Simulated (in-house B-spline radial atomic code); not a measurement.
Configurations of Md⁶⁺, with energies counted from [Rn] 5f9. Computed with an all-electron radial atomic-structure program (B-spline basis): Dirac-Hartree-Fock, average of configuration, Fermi nucleus of rms radius 5.89206 fm. Energies include first-order Breit, QED and recoil terms.

Occupations are held fixed; configurations that lie above the ionisation limit could autoionise.

```tsv
configuration	E - E(ref) (eV)	highest orbital	its <r> (bohr)
[Rn] 5f8 8s1	62.04	8s1/2	4.098
[Rn] 5f8 8p1	67.272	8p3/2	4.791
[Rn] 5f8 9s1	74.28	9s1/2	6.196
[Rn] 5f8 7g1	83.423	7g7/2	8.504
[Xe] 4f14 5d9 5f9 6s2 6p6 7p1	197.86	7p3/2	2.927
[Xe] 4f14 5d9 5f9 6s2 6p6 9g1	239.56	9g7/2	15.11
```

Question: Order these further configurations by energy, lowest first.
A. [Rn] 5f8 10d1
B. [Xe] 4f14 5d9 5f9 6s2 6p6 8p1
C. [Xe] 4f14 5d9 5f9 5g1 6s2 6p6
D. [Xe] 4f14 5d9 5f9 6s2 6p6 8s1
E. [Rn] 5f8 9g1

Answer: A (85.117 eV), E (89.02 eV), D (212.54 eV), B (217.78 eV), C (220.76 eV).

Question: How far above the reference does [Xe] 4f14 5d9 5f9 6s2 6p6 8g1 lie?

Answer: 237.27 eV; its least bound orbital is 8g7/2 with <r> = 11.58 bohr.

Run times: 13 timed runs behind this took 1.8 to 2.5 s of wall time each (median 2 s), on one thread (processor not recorded).
